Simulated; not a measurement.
A CCSD(T) single point on CH₆AlClOSi.

```yaml
crystal:
  periodic: [false, false, false]
  atoms:
    - {symbol: O, position_ang: [-1.781639, 1.210210, 0.070083]}
    - {symbol: C, position_ang: [-1.311888, 0.497779, -0.912397]}
    - {symbol: Cl, position_ang: [0.707389, 1.396552, -1.717735]}
    - {symbol: Al, position_ang: [0.350074, -0.635741, -0.792243]}
    - {symbol: Si, position_ang: [1.311828, -0.801948, 1.452217]}
    - {symbol: H, position_ang: [-2.382871, 1.911036, -0.220692]}
    - {symbol: H, position_ang: [-1.801775, 0.683616, -1.874866]}
    - {symbol: H, position_ang: [0.375784, -1.787514, -1.883975]}
    - {symbol: H, position_ang: [0.738074, -1.943899, 2.225975]}
    - {symbol: H, position_ang: [2.788312, -1.016264, 1.413505]}
    - {symbol: H, position_ang: [1.072110, 0.429171, 2.260727]}
basis:
  gaussian: {orbitals: def2-SVP}
correlation: {method: ccsd_t}
```

```sh
$ dft run in.yaml --threads 4 --pin off --events-out ev --progress --plain
```

The program prints (abridged):

```
Functional definition: HF
1070 factors; integrals over basis functions are off by at most 1.1e-3 eV
mean field evaluation 1: about -30098.1469 eV, gradient 2.6e1 eV
mean field evaluation 2: about -30098.1547 eV, gradient 2.6e1 eV
mean field evaluation 4: about -30100.2423 eV, gradient 3.9e0 eV
mean field evaluation 8: about -30100.2950 eV, gradient 5.1e-4 eV
mean field -30100.29497766 eV, -1106.1654377164 hartree, gradient 3.7e-6 eV, S^2 0.000000; 0 other end points of the search recorded, 0 dependent functions left out
17 core orbitals not correlated: weight in the atoms' cores, before any rotation towards them, 1.000 or more for the frozen orbitals, at most 0.000 for the correlated occupied ones
reference -30100.29497766 eV, -1106.1654377164 hartree; 15, 15 occupied and 80, 80 virtual orbitals, 1070 factors
second order -16.68712553 eV of doubles, -0.00000000 eV of singles
cycle   1  -17.78311984 eV  change    -1.1e0 eV  update   1.1e-1
cycle   2  -18.32859928 eV  change   -5.5e-1 eV  update   3.6e-2
cycle   3  -18.47238214 eV  change   -1.4e-1 eV  update   2.2e-2
cycle   4  -18.46481534 eV  change    7.6e-3 eV  update   6.4e-3
cycle   5  -18.46221086 eV  change    2.6e-3 eV  update   2.5e-3
cycle   6  -18.46234894 eV  change   -1.4e-4 eV  update   9.3e-4
cycle   7  -18.46214533 eV  change    2.0e-4 eV  update   4.1e-4
cycle   8  -18.46216079 eV  change   -1.5e-5 eV  update   1.8e-4
cycle   9  -18.46226865 eV  change   -1.1e-4 eV  update   8.1e-5
cycle  10  -18.46221996 eV  change    4.9e-5 eV  update   3.1e-5
cycle  11  -18.46222926 eV  change   -9.3e-6 eV  update   1.3e-5
perturbative correction -0.51105022 eV, -0.0187807493 hartree
Total energy: -30119.26825715 eV, -1106.8626928770 hartree
```

It took 11 s on 4 threads of a server CPU on a shared host, with 0.5 GiB of host memory at the peak.

The correlation energy is -18.973 eV, 2.7 % of it from (T); the T1 diagnostic reads 0.0163.

Hardware used for the timed runs behind this: 4 threads of Arm Neoverse V2. The machines were shared, and the program was a development build.
